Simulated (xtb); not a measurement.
Intended: MnO (SMILES [O]=[Mn]), sextet, at a GFN2-xTB geometry (such geometries of metal compounds can be far from the true shape), GFN2-xTB with ALPB(water) (xtb 6.7.1).

xtb was given this input:
```
$ xtb mol.xyz --gfn 2 --uhf 5 --alpb water --json

# file mol.xyz
2

Mn    -0.00000000    -0.00000000    -0.38939822
O      0.00000000     0.00000000     1.21686944

# file .CHRG
1
```

What the program printed (banner, timings and long lists left out):

```
   ID    Z sym.   atoms
    1   25 Mn     1
    2    8 O      2

           -------------------------------------------------
          |                Calculation Setup                |
           -------------------------------------------------

           -------------------------------------------------
          |                 G F N 2 - x T B                 |
           -------------------------------------------------

      * Solvation model:               ALPB
        Solvent                        water
        Parameter file                 internal GFN2-xTB/ALPB
        Dielectric constant                8.0200E+01
        Reference state                gsolv [1 M gas/solution]
        Free energy shift                  1.0808E-03 Eh       6.7819E-01 kcal/mol
        Temperature                        2.9815E+02 K
        Density                            1.0000E+00 kg/L
        Solvent mass                       1.8000E+01 g/mol
        Interaction kernel             P16
        Born radius scaling (c1)           1.4744E+00
        Born radii integrator          GBOBC
        Born offset                        0.0000E+00 a0       0.0000E+00 AA
        H-bond correction              true
        Ion screening                  false
        Surface tension                    1.0000E-05 Eh       1.5569E+01 dyn/cm
        Grid points                               230 per atom

          ...................................................
          :                      SETUP                      :
          :.................................................:
          :  # basis functions                  14          :
          :  # atomic orbitals                  13          :
          :  # shells                            5          :
          :  # electrons                        12          :
          :  max. iterations                   250          :
          :  Hamiltonian                  GFN2-xTB          :
          :  restarted?                      false          :
          :  GBSA solvation                   true          :
          :  PC potential                    false          :
          :  electronic temp.          300.0000000     K    :
          :  accuracy                    1.0000000          :
          :  -> integral cutoff          0.2500000E+02      :
          :  -> integral neglect         0.1000000E-07      :
          :  -> SCF convergence          0.1000000E-05 Eh   :
[...]
         :: total energy              -6.305119951013 Eh    ::
[...]
         6        1.0000           -0.4995087             -13.5923
         7        0.9998           -0.4471408             -12.1673
         8        0.5001           -0.4389102             -11.9434 (HOMO)
         9        0.5001           -0.4389102             -11.9434 (LUMO)
        10                         -0.2168236              -5.9001
        11                         -0.0971264              -2.6429
        12                         -0.0971264              -2.6429
        13                          0.4545144              12.3680
      -------------------------------------------------------------
                  HL-Gap            0.0000000 Eh            0.0000 eV
             Fermi-level           -0.4805318 Eh          -13.0759 eV

     #   Z          covCN         q      C6AA      α(0)
     1  25 Mn       0.728     1.309   297.935    48.176
     2   8 O        0.728    -0.309    19.997     5.992

 Mol. C6AA /au·bohr⁶  :        441.522515
 Mol. C8AA /au·bohr⁸  :      36104.307522
 Mol. α(0) /au        :         54.168386

Wiberg/Mayer (AO) data.
largest (>0.10) Wiberg bond orders for each atom

 ---------------------------------------------------------------------------
     #   Z sym  total        # sym  WBO       # sym  WBO       # sym  WBO
 ---------------------------------------------------------------------------
     1  25 Mn   2.284 --     2 O    2.284
     2   8 O    2.284 --     1 Mn   2.284
 ---------------------------------------------------------------------------

Topologies differ in total number of bonds
Writing topology from bond orders to xtbtopo.mol

molecular dipole:
                 x           y           z       tot (Debye)
 q only:        0.000       0.000      -1.674
   full:        0.000       0.000      -3.434       8.729
molecular quadrupole (traceless):
                xx          xy          yy          xz          yz          zz
 q only:        0.463       0.000       0.463       0.000       0.000      -0.926
  q+dip:       -1.076       0.000      -1.076       0.000       0.000       2.152
   full:       -0.464      -0.000      -0.464       0.000      -0.000       0.929

           -------------------------------------------------
          | TOTAL ENERGY               -6.305119951013 Eh   |
          | GRADIENT NORM               0.062885938625 Eh/α |
          | HOMO-LUMO GAP               0.000000000000 eV   |
           -------------------------------------------------

normal termination of xtb
```

Problem. Find the mistake and give the fix.

Solution. A .CHRG file left from another job sets the charge, as no --chrg was typed. The run ends without an error, but with the wrong result: -6.30512 Eh against -6.68898 Eh for the correct input (240.9 kcal/mol). Signs: gap 0.00 eV in place of 5.09 eV; gradient norm 0.063 Eh/bohr in place of 0.010 Eh/bohr. Mend: delete the file or type --chrg.
```diff
-$ xtb mol.xyz --gfn 2 --uhf 5 --alpb water --json
+$ xtb mol.xyz --gfn 2 --chrg 0 --uhf 5 --alpb water --json
-# file .CHRG
-1
-
```
